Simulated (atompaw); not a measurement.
# Logarithmic derivatives: thorium (Th), PAW (atompaw)

thorium (Th), PAW, made with atompaw 4.2.0.5 (PBEsol, non-relativistic). Core [Xe] 4f14 5d10, reference 5f0 6s2 6p6 6d2 7s2 7p0. Waves: 6s (bound): rc 2.40 bohr; 7s (bound): rc 3.00 bohr; 6p (bound): rc 2.40 bohr; 7p (bound, empty): rc 3.00 bohr; 6d (bound): rc 3.00 bohr; 6d channel at 1.2 Ry: rc 3.00 bohr; 5f (bound, empty): rc 3.00 bohr; 5f channel at 0.05 Ry: rc 1.95 bohr. Local part: bessel scheme, radius 2.95 bohr. Core correction: smooth core density matched at 1.85 bohr. Augmentation charge: sinc compensation charge, radius 2.80 bohr; PAW radius 3.00 bohr; waves and projectors: custom rrkj gramschmidtortho.

The phase is arctan(r·u′/u) with u = r·R(r), unwrapped; energies in Ry, scanned from -5 to 5 Ry. A pole is an energy at which the radial function vanishes at the test radius. The pseudo phase is shifted by a multiple of π to meet the all-electron one at the reference energy, and phase errors are pseudo minus all-electron; the curves can meet again beyond the range given. Levels narrower than the energy grid can be missing from the lists of poles.

Task: For each channel, where are the poles, and over which energies does the pseudopotential scatter like the atom?

Result:

```tsv
channel	radius (bohr)	reference energy (Ry)	poles, all-electron	poles, pseudo	unbroken range about the reference energy with phases within 0.05 rad	phase error 1 Ry above the reference energy (rad)
s	3.02	-0.26	-2.48, 3.54	-2.48, 3.45	below 4.8	+0.002
p	3.02	-0.11	-1.36, 4.62	-1.36, 4.75	the whole range	+0.003
d	3.02	-0.34	0.63	0.63	below 2.9	-0.000
f	3.02	-0.77	-0.69, 3.56	-0.69, 4.17	below 1.2	+0.000
```

Phases in the s channel:

```tsv
E (Ry)	all-electron	pseudo
-5.00	1.394	1.394
-4.52	1.377	1.377
-4.04	1.353	1.353
-3.56	1.308	1.308
-3.08	1.150	1.151
-2.60	-1.449	-1.449
-2.12	-1.702	-1.702
-1.64	-1.775	-1.775
-1.16	-1.840	-1.840
-0.68	-1.930	-1.929
-0.20	-2.095	-2.095
0.28	-2.529	-2.529
0.76	-3.611	-3.608
1.24	-4.256	-4.255
1.72	-4.476	-4.476
2.20	-4.580	-4.581
2.68	-4.642	-4.644
3.16	-4.685	-4.689
3.64	-4.719	-4.727
4.12	-4.749	-4.765
4.60	-4.778	-4.812
```

Timing: the atompaw run behind this needed 2.1 s of wall time on one thread (processor not recorded).
